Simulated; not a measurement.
Results of a calculation; reference values are marked as such.
Minus the highest occupied eigenvalue as an estimate of the ionisation energy, Cf80+ to Cf97+. The LB94 potential has the -1/r tail that LDA and GGA lack but no energy functional. Code: a radial shooting solver on a logarithmic mesh with Libxc functionals. Model: Dirac Kohn-Sham, LB94 model potential, spin-unpolarised, spherical densities, finite nucleus; open shells fill j = l - 1/2 first; Fermi nuclear charge, rms radius 5.84 fm (estimated from 0.836 A^(1/3) + 0.57 fm).

species  configuration   HOMO  -e(HOMO) (eV)  <r> (bohr)  IE, NIST (eV)    kind
Cf80+             [Ar]  3p3/2        11302.3       0.134          11300  theory
Cf81+     [Ne] 3s2 3p5  3p3/2        11478.9       0.134          11470  theory
Cf82+     [Ne] 3s2 3p4  3p3/2        11656.4       0.133          11650  theory
Cf83+     [Ne] 3s2 3p3  3p3/2        11835.0       0.133          11820  theory
Cf84+     [Ne] 3s2 3p2  3p1/2        13500.9       0.116          13450  theory
Cf85+     [Ne] 3s2 3p1  3p1/2        13705.9       0.115          13660  theory
Cf86+         [Ne] 3s2  3s1/2        14148.7       0.124          14080  theory
Cf87+         [Ne] 3s1  3s1/2        14339.7       0.124          14280  theory
Cf88+             [Ne]  2p3/2          29022      0.0511          29000  theory
Cf89+     [He] 2s2 2p5  2p3/2          29488      0.0508          29500  theory
Cf90+     [He] 2s2 2p4  2p3/2          29957      0.0506          30000  theory
Cf91+     [He] 2s2 2p3  2p3/2          30428      0.0503          30500  theory
Cf92+     [He] 2s2 2p2  2p1/2          36576      0.0396          36500  theory
Cf93+     [He] 2s2 2p1  2p1/2          37176      0.0394          37100  theory
Cf94+         [He] 2s2  2s1/2          38051      0.0494          37900  theory
Cf95+         [He] 2s1  2s1/2          38521      0.0492          38444  theory
Cf96+             [He]  1s1/2         151121      0.0123         150593  theory
Cf97+              1s1  1s1/2         152987      0.0123         153124  theory

Reference values: NIST Atomic Spectra Database (exp. = measured, semi-emp. = semi-empirical, theory = theoretical value adopted there). Spin polarisation and multiplet splitting are left out.

Beside tabulated values, note that spin-unpolarised runs miss the spin-polarisation part of the exchange energy of open shells.

Cost: 18 timed runs behind this took 0.02 to 0.08 s of wall time each (median 0.06 s), on one thread (processor not recorded).
